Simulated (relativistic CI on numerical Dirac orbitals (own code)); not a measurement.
# Slater and spin-orbit integrals, Fr⁴⁶⁺

These numbers are calculated, not measured: Dirac-Coulomb-Breit CI, KLI orbitals optimised for each configuration, a model potential for QED, unscaled Slater integrals (own radial code, finite nucleus).

Slater integrals F^k, G^k are unscaled and averaged over j, outside the closed core [Ar] 3d10; ζ comes from projecting the Hamiltonian with its Breit term on Σ l·s of the shell.

- 4s²4p⁶4d⁵: F^2(4d,4d) = 297270, F^4(4d,4d) = 202530, ζ(4d) = 138240 cm⁻¹; <r>(4d) = 0.336, <r^2>(4d) = 0.1292 (bohr units).
- 4s²4p⁶4d⁴4f: F^2(4d,4d) = 297090, F^4(4d,4d) = 202410, ζ(4d) = 138100, F^2(4d,4f) = 300240, F^4(4d,4f) = 194860, G^1(4d,4f) = 296360, G^3(4d,4f) = 208160, G^5(4d,4f) = 154130, ζ(4f) = 27572 cm⁻¹; <r>(4d) = 0.3363, <r^2>(4d) = 0.1294, <r>(4f) = 0.3104, <r^2>(4f) = 0.1089 (bohr units).
- 4s²4p⁵4d⁶: ζ(4p) = 1.1348e+06, F^2(4d,4d) = 297200, F^4(4d,4d) = 202480, F^2(4p,4d) = 297310, G^1(4p,4d) = 366770, G^3(4p,4d) = 235280, ζ(4d) = 137810 cm⁻¹; <r>(4p) = 0.3357, <r^2>(4p) = 0.1279, <r>(4d) = 0.3361, <r^2>(4d) = 0.1293 (bohr units).

Question: Give the Racah parameters of the d shell in 4s²4p⁶4d⁵.

Answer: B = F²/49 − 5F⁴/441 = 3770 cm⁻¹ and C = 35F⁴/441 = 16074 cm⁻¹.

Averages of the first 9 configurations, taken without configuration mixing, which lowers the lowest level and can move excited configurations by several eV; other configurations of the list can lie among them:

| Configuration | Parity | States | Average energy above the lowest level (eV) |
| --- | --- | --- | --- |
| 4s²4p⁶4d⁵ | even | 252 | 88.9 |
| 4s²4p⁶4d⁴4f | odd | 2940 | 370.8 |
| 4s²4p⁵4d⁶ | odd | 1260 | 410.1 |
| 4s4p⁶4d⁵4f | odd | 7056 | 980.7 |
| 4p⁶4d⁷ | even | 120 | 1319.8 |
| 4p⁵4d⁸ | odd | 270 | 1637.0 |
| 4s²4p⁶4d³5s² | even | 120 | 1583.9 |
| 4s²4p⁶4d²4f5s² | odd | 630 | 1864.4 |
| 4s4p⁶4d³4f5s² | odd | 3360 | 2475.2 |

Time and hardware: the run behind this took 1.8 s on one thread of Intel Xeon Platinum 8259CL (Skylake/Cascade Lake). The host was shared, so the time is rough.
